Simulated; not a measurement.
Reactions of `C[SiH](F)O[SiH2]O`.

Isolated molecules relaxed with PBE0-D4/def2-TZVP; ΔE leaves out vibrations. CBS: MP2 limit from def2 TZ/QZ plus the TZ coupled-cluster correction, frozen cores. This one scheme is used for every species. Functionals use def2-TZVPP. Open shells (•) are unrestricted, without spin–orbit coupling. Each species was taken in one conformer, which may not be the lowest.

```csv
reaction,B2PLYP (kJ/mol)
`C[SiH](F)O[SiH2]O` + H₂O → `C[SiH](O)O[SiH2]O` + H–F,48
`C[SiH](F)O[SiH2]O` → `CO[SiH2][SiH](O)F`,258
`C[SiH](F)O[SiH2]O` → `O[SiH](O)C[SiH2]F`,118
`C[SiH](F)O[SiH2]O` + `CCF` → `CC(C)F` + `O[SiH2]O[SiH2]F`,38
`C[SiH](F)O[SiH2]O` + CH₃SH → `CS[SiH2]O` + `C[SiH](O)F`,65
`C[SiH](F)O[SiH2]O` + `S[SiH](Cl)Cl` → `O[SiH2]S[SiH](Cl)Cl` + `C[SiH](O)F`,58
`C[SiH](F)O[SiH2]O` + `O[SiH](O)S[SiH2]Cl` → `C[SiH](F)S[SiH](O)O` + `O[SiH2]O[SiH2]Cl`,0
`C[SiH](F)O[SiH2]O` + PH₃ → `C[SiH](F)P` + `O[SiH2]O`,119
`C[SiH](F)O[SiH2]O` → `[O][SiH2]O`• + `C[SiH]F`•,585
`C[SiH](F)O[SiH2]O` → `C[SiH]([O])F`• + `O[SiH2]`•,576
```

Question: Give the CCSD(T)/CBS values in the same order. (Best estimate.)

Answer: The calculation gave: 45, 262, 113, 38, 63, 51, 0, 116, 612, 603 kJ/mol.

Largest T1 diagnostic: 0.019, for `[O][SiH2]O`•.

Wall-clock times of runs on species here: PBE0-D4/def2-TZVP vibrational analysis (18 runs), 0.8 s to 3 min each. They ran on 2 to 4 threads of various AMD EPYC, Arm Neoverse and Intel Xeon processors (where recorded), plus one NVIDIA H100 GPU for one of the runs. Some shared hosts and GPUs; development build.
